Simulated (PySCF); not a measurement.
## Structure revision by computed shifts

A compound C6H6F2O gives the data below (simulated from a calculation) and was assigned the structure `C=C1C=C(OC(F)F)C1`.

13C{1H} NMR (computed): δ 270.3 (C), 133.2 (C), 128.5 (CH), 123.9 (C), 87.0 (CH2), 13.1 (CH3).

1H NMR (600 MHz, computed): δ 6.05 (m, 1H), 5.80 (m, 2H), 1.45 (s, 3H).

PySCF 2.14.0 with density-fitted response routines calculation with geometry from GFN2-xTB and σ from GIAO-PBE0/pcSseg-1; single conformer, non-relativistic Hamiltonian, one averaged value for each set of equivalent atoms, no solvent.

Chemical shifts δ = σref − σ; TMS for 1H (σ = 31.72 ppm) and 13C (σ = 186.93 ppm), all at this level.

Question: Compare with the shifts computed for the proposed structure, pairing carbons in order of shift.

Answer: Structure with atom numbers: `[CH2:1]=[C:2]1[CH:3]=[C:4]([O:5][CH:6]([F:7])[F:8])[CH2:9]1`. Hydrogens are named by the atom that carries them.

| atom | computed for proposal | given list | difference |
| --- | --- | --- | --- |
| C4 | 164.9 | 270.3 | -105.4 |
| C2 | 143.5 | 133.2 | +10.3 |
| C6 | 122.2 | 128.5 | -6.3 |
| C3 | 116.0 | 123.9 | -7.9 |
| C1 | 103.4 | 87.0 | +16.4 |
| C9 | 42.5 | 13.1 | +29.4 |

The rms difference is 45.6 ppm and the largest -105.4 ppm at C4 (alkene carbon bearing oxygen). The carbon types in order of shift don't match either: C, C, CH, CH, CH2, CH2 for the proposal against C, C, CH, C, CH2, CH3 in the data. The proposal doesn't fit.

Question: Which isomer fits?

Answer: SMILES C(=C(/C(C)=C/CF)F)=O.

1. Carbon types of the structure: 3 × C, 1 × CH, 1 × CH2, 1 × CH3, which accounts for all hydrogens.
2. δC 133.2: terminal carbon of a ketene.
3. δC 128.5: alkene CH; an sp2 carbon of a C=C bond.
4. δC 123.9: fully substituted alkene carbon; an sp2 carbon of a C=C bond.
5. δC 87.0: allylic sp3 CH2 bonded to F; deshielded by the electronegative neighbour.

Other isomers checked: C=C[C@@]1(C(=O)F)C[C@H]1F (rms 48.9 ppm); CC1=C(F)OC(F)=CC1 (rms 55.7 ppm).

The shifts were computed for this structure.

Splittings by 19F in the carbon and heteronuclear signals aren't shown, as no couplings were computed. Shifts are as computed. Against solution values, carbons near 30 ppm lie about +3 ppm off and those near 130 ppm about +5 ppm. Of 1211 compounds with measured shifts, 218 miss one by over three times the rms of a fit or turn the order of signals round; such compounds aren't used in these exercises. No couplings were computed; multiplicities are counted from neighbouring protons, with m where these are inequivalent, close in shift, in a saturated or five-membered ring or joined by F or P, and br s for small geminal =CH2 splittings.

Timing: 4 timed runs behind this (PBE0/pcSseg-1 NMR shielding; inputs of 15 atoms) needed 25 to 44 s of wall time each, on one thread of various Arm Neoverse processors. The hosts were shared with other jobs, which can slow a run.
